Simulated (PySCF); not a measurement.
**Mayer bond orders and bond lengths**

C5H11N3Si.
Atom-mapped SMILES: `[CH3:1][CH:2]([CH3:3])[n:4]1[n:5][cH:6][c:7]([SiH3:8])[n:9]1` (hydrogens: H10, H11, H12 on C1; H13 on C2; H14, H15, H16 on C3; H17 on C6; H18, H19, H20 on Si8)

Structure used (GFN2-xTB), in Å, numbered top down from 1:
```
atom  x, y, z in Å
C1    -2.2860   -0.6214   -0.9184
C2    -1.5176    0.4641   -0.1699
C3    -2.2083    0.8446    1.1370
N4    -0.1885   -0.0098    0.1192
N5     0.0353   -1.0726    0.8534
C6     1.3526   -1.1745    0.8913
C7     1.9091   -0.1227    0.1456
Si8    3.6892    0.3239   -0.2090
N9     0.8844    0.5894   -0.3239
H10   -2.3403   -1.5178   -0.3057
H11   -3.2937   -0.2820   -1.1405
H12   -1.7854   -0.8662   -1.8524
H13   -1.3823    1.3464   -0.8039
H14   -3.2119    1.2103    0.9387
H15   -1.6485    1.6225    1.6514
H16   -2.2683   -0.0272    1.7839
H17    1.8411   -1.9626    1.4259
H18    4.0197    1.5843    0.4578
H19    4.5110   -0.7638    0.3313
H20    3.8832    0.4457   -1.6538
```

Bond orders from the PBE0/pcSseg-1 density (PySCF). Geometry: GFN2-xTB, one conformer, isolated molecule.

(1) How far do the computed orders between heavy atoms stray from the drawn ones?

(2) Set the Mayer orders of the bonds beside their lengths.

## Answers

(1) The largest departure is 0.276, at N4–N5 (drawn aromatic, 1.224), counting aromatic bonds as 1.5. Drawn single, order below 0.88: C2–N4 (0.834). The bonds drawn aromatic range from 1.22 to 1.50.

(2) 
```csv
bond,drawn as,length (Å),Mayer order
C1–C2,single,1.526,1.029
C2–C3,single,1.526,1.029
C2–N4,single,1.440,0.834
N4–N5,aromatic,1.311,1.224
N5–C6,aromatic,1.322,1.498
C6–C7,aromatic,1.404,1.318
C7–Si8,single,1.869,0.887
C7–N9,aromatic,1.333,1.407
N9–N4,aromatic,1.306,1.256
C1–H10,single,1.087,0.955
C1–H11,single,1.086,0.963
C1–H12,single,1.088,0.963
C2–H13,single,1.095,0.935
C3–H14,single,1.086,0.963
C3–H15,single,1.088,0.963
C3–H16,single,1.087,0.955
C6–H17,single,1.070,0.986
Si8–H18,single,1.464,0.941
Si8–H19,single,1.466,0.940
Si8–H20,single,1.463,0.943
```

By pair of heavy elements: C–C: lowest C1–C2 and C2–C3 (1.029, 1.526 Å), highest C6–C7 (1.318, 1.404 Å). C–N: lowest C2–N4 (0.834, 1.440 Å), highest N5–C6 (1.498, 1.322 Å). N–N: lowest N4–N5 (1.224, 1.311 Å), highest N9–N4 (1.256, 1.306 Å). Bonds named together lie within 0.004.

Problem. Sum the orders of all bonds at each heavy atom with more than one neighbour and set the sums beside the valence in the SMILES.

Solution. C1 3.910 (drawn 4), C2 3.827 (drawn 4), C3 3.910 (drawn 4), N4 3.314 (drawn 3), N5 2.722 (drawn 3), C6 3.802 (drawn 4), C7 3.612 (drawn 4), Si8 3.711 (drawn 4), N9 2.663 (drawn 3). Orders between atoms that aren't bonded are not in these sums.

For a closed shell the Mayer order of atoms A and B is Σ (PS)μν (PS)νμ over the basis functions μ on A and ν on B, with P the density and S the overlap matrix.

The run behind these numbers computed NMR shieldings as well. The run took about 1.9 min of CPU time (one thread, shared machine).
